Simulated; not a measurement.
Trial structure: CH3F, start shape: square pyramidal with the centre at the apex.

```xyz
5

C      0.0000     0.0457     0.3722
H      0.9407     0.0457    -0.0664
H      0.0000     0.9864    -0.0664
H     -0.9407     0.0457    -0.0664
F      0.0000    -1.1236    -0.1730
```
Charge 0, spin multiplicity 1.

Level of theory: frozen-core CCSD(T)/def2-TZVP, restricted.

After 10 energy evaluations the energy has fallen by 200.2 kcal/mol and the intended bonds are there, in a shape that is tetrahedral. The end point (C3v): minimum.

Final geometry:
```xyz
5

C      0.0000     0.0581     0.0291
H      0.8952     0.1430     0.6495
H      0.0000     0.8367    -0.7373
H     -0.8952     0.1430     0.6495
F      0.0000    -1.1808    -0.5906
```

Bonds are judged by distance (1.2 times the sum of covalent radii, 1.32 for bridging hydrogen, 1.5 where pieces are held stiffly; atoms across a flat four-ring of two O, N, S or halogen bridges, and doubly bridged s-block atoms, are not joined).
